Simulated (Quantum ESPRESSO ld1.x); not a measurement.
Q: The aim is the carbon ion C+ in [He] 2s2 2p1. This ld1.x (Quantum ESPRESSO 7.5) run was made with `OMP_NUM_THREADS=1 ld1.x < ld1.in > ld1.out`. Can the result be used? Name any fault.

```
 &input
    zed=6.0,
    iswitch=1,
    rel=2,
    dft='PZ',
    config='[He] 2s2 2p1',
    lsmall=.true.,
    rmax=1000.0,
    prefix='ld1',
    max_out_wfc=37,
    file_charge='ld1.rho',
 /
```

Output (excerpt):

```
     Program LD1 v.7.5 starts

     --------------------------- All-electron run ----------------------------

     dirac relativistic calculation

     atomic number is  6.00
     dft =PZ   lsd =0 sic =0 latt =0  beta=0.20 tr2=1.0E-14
     Exchange-correlation= PZ
                           (   1   1   0   0   0   0   0)
     mesh =2089 r(mesh) =1004.49533 a.u. xmin = -8.00 dx = 0.00800
     1 Ry =  13.60569312 eV, c = 137.03599908

     n l j   nl                  e(Ry)          e(Ha)          e(eV)
     Spin orbit split results
     1 0 0.5 1S 1( 2.00)       -21.0074       -10.5037      -285.8197
     2 0 0.5 2S 1( 2.00)        -1.8819        -0.9409       -25.6044
     2 1 0.5 2P 1( 1.00)        -1.2589        -0.6294       -17.1276
     2 1 1.5 2P 1( 0.00)        -1.2580        -0.6290       -17.1157
     Averaged results
     1 0     1S 1( 2.00)       -21.0074       -10.5037      -285.8197
     2 0     2S 1( 2.00)        -1.8819        -0.9409       -25.6044
     2 1     2P 1( 1.00)        -1.2583        -0.6291       -17.1197

     final scf error:  8.8E-15 reached in  33 iterations

     Etot =     -74.073964 Ry,     -37.036982 Ha,   -1007.827629 eV

     Ekin =      73.720687 Ry,      36.860344 Ha,    1003.021045 eV
     Encl =    -168.814837 Ry,     -84.407418 Ha,   -2296.842866 eV
     Eh   =      29.834874 Ry,      14.917437 Ha,     405.924142 eV
     Exc  =      -8.814689 Ry,      -4.407344 Ha,    -119.929951 eV
```

A: Yes, it can be used (harmless). The line at issue: rmax=1000.0. The energy moves by less than 1e-5 hartree against the default mesh (-37.037 hartree).

Timing: of two timed runs behind this, the shorter took 1.5 s of wall time and the longer 1.6 s, on one thread of Intel Xeon at 2.6 GHz. The hosts were shared with other jobs.
